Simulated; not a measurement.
Results of a calculation; reference values are marked as such.
Pu88+, configuration [He] 2p4 (not the ground configuration). Level of theory: scalar-relativistic Kohn-Sham, B86b exchange with PBE correlation, spin-polarised, spherical densities, finite nucleus; open shells are filled with parallel spins first (spin-orbit coupling, left out, can overturn this in heavy ions); Fermi nuclear charge, rms radius 5.8948 fm (a radial shooting solver on a logarithmic mesh with Libxc functionals).

Normalised radial functions P(r) = r R(r), r in bohr:

r	2p up
0.001487	0.0840
0.001787	0.1124
0.002148	0.1502
0.002603	0.2030
0.003129	0.2702
0.003761	0.3586
0.004521	0.4741
0.005434	0.6235
0.006584	0.8239
0.007914	1.0670
0.009513	1.3672
0.01143	1.7288
0.01385	2.1700
0.01665	2.6430
0.02002	3.1403
0.02406	3.6204
0.02916	4.0389
0.03505	4.2862
0.04212	4.3102
0.05063	4.0620
0.06135	3.5120
0.07375	2.7734
0.08864	1.9541
0.1066	1.2004
0.1291	0.6052
0.1552	0.2560
0.1865	0.0851

2p up: eigenvalue -29275 eV, 0 radial nodes, <r> = 0.0501 bohr, 90 % of the charge inside 0.0816 bohr.

Time and hardware: the calculation behind this needed 0.07 s (wall time) on one thread of Arm Neoverse V2. The host was shared, so the time is rough.
